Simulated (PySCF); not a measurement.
## Bonding in trans-RuCl2(CO)4

Species: trans-RuCl2(CO)4, C₄Cl₂O₄Ru (singlet state).
Cartesian coordinates in Å at the PBE0-D3(BJ)/def2-SVP level; atoms count from 1:
```
atom  x, y, z in Å
Ru1    0.0084   -0.0077    0.0030
Cl2    0.0551   -0.0024    2.4074
Cl3   -0.0409   -0.0066   -2.4014
C4     1.9648   -0.0200   -0.0361
O5     3.0948   -0.0271   -0.0598
C6    -1.9491    0.0030    0.0310
O7    -3.0794    0.0085    0.0410
C8     0.0208    1.9493    0.0020
O9     0.0318    3.0795    0.0004
C10   -0.0015   -1.9660    0.0149
O11   -0.0065   -3.0961    0.0285
```

Bond orders from the PBE0/pcSseg-1 (def2-TZVP on Ru) density (PySCF). Isolated species at its PBE0-D3(BJ)/def2-SVP geometry, gas phase. Atoms past krypton carry effective core potentials; spin–orbit coupling is left out.

Problem. Give the Mayer order of every bond, beside its length.

Solution. 
```csv
bond,length (Å),Mayer order
Ru1–Cl2,2.405,0.951
Ru1–Cl3,2.405,0.951
Ru1–C4,1.957,0.832
Ru1–C6,1.958,0.830
Ru1–C8,1.957,0.831
Ru1–C10,1.958,0.830
C4–O5,1.130,2.358
C6–O7,1.130,2.358
C8–O9,1.130,2.358
C10–O11,1.130,2.359
```

Problem. Sum the orders of all bonds at each heavy atom with more than one neighbour.

Solution. Ru1 5.225, C4 3.190, C6 3.188, C8 3.189, C10 3.189. Orders between atoms that aren't bonded are not in these sums.

The Mayer order sums products of elements of PS (density times overlap matrix) between the two atoms' basis functions, so it depends on the basis set.

Timing: the PBE0/pcSseg-1 Ru:def2-TZVP NMR shielding run behind this (11 atoms in its input) needed 2 min of wall time on one thread of Intel Xeon at 2.7 GHz, with a peak memory of 1.3 GiB. The host was shared with other jobs.
